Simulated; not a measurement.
The numbers below are computed, except where a source is named.
Ionisation ladder of palladium, from Pd XXXIV to Pd XLII (ions without a valid solution omitted). Each ion is in the ground configuration listed by NIST, and IE = E(next ion) - E(this ion). Code: a radial shooting solver on a logarithmic mesh with Libxc functionals. Model: scalar-relativistic Kohn-Sham, SCAN, spin-polarised, spherical densities, finite nucleus; open shells are filled with parallel spins first (spin-orbit coupling, left out, can overturn this in heavy ions); meta-GGA in the generalised Kohn-Sham scheme; Fermi nuclear charge, rms radius 4.5318 fm.

Pd XXXIV: configuration [Ne] 3s2 3p1; E (hartree) -4178.43984; IE, Delta-SCF (eV) 2008.4; -e(HOMO) (eV) 1976.8; HOMO 3p up; <r> HOMO (bohr) 0.322; IE, NIST (eV) 2016; kind semi-emp.; error (eV) -7.6
Pd XXXVII: configuration [Ne]; E (hartree) -3941.93272; IE, Delta-SCF (eV) 5346.1; -e(HOMO) (eV) 5255.5; HOMO 2p; <r> HOMO (bohr) 0.118; IE, NIST (eV) 5284; kind semi-emp.; error (eV) +62.1
Pd XXXVIII: configuration [He] 2s2 2p5; E (hartree) -3745.46758; IE, Delta-SCF (eV) 5528.3; -e(HOMO) (eV) 5439.1; HOMO 2p down; <r> HOMO (bohr) 0.117; IE, NIST (eV) 5475; kind semi-emp.; error (eV) +53.3
Pd XXXIX: configuration [He] 2s2 2p4; E (hartree) -3542.30783; IE, Delta-SCF (eV) 5705.5; -e(HOMO) (eV) 5619.2; HOMO 2p down; <r> HOMO (bohr) 0.116; IE, NIST (eV) 5683; kind semi-emp.; error (eV) +22.5
Pd XLII: configuration [He] 2s2 2p1; E (hartree) -2886.54494; IE, Delta-SCF (eV) 6350.4; -e(HOMO) (eV) 6259.8; HOMO 2p up; <r> HOMO (bohr) 0.112; IE, NIST (eV) 6469; kind semi-emp.; error (eV) -118.6

Reference values: NIST Atomic Spectra Database (exp. = measured, semi-emp. = semi-empirical, theory = theoretical value adopted there). The ionisation energy per charge of the ion left behind rises most, in proportion, at Pd XXXVII ([Ne]), from 59.072 to 144.49 eV. Against the entries that are not theoretical the mean signed error is +0.1 % and the largest -1.8 %. Open shells are spherical and high-spin; term and fine-structure splittings are not resolved.

Timing: 8 timed runs behind this took 0.08 to 0.16 s of wall time each (median 0.1 s), on one thread (processor not recorded).
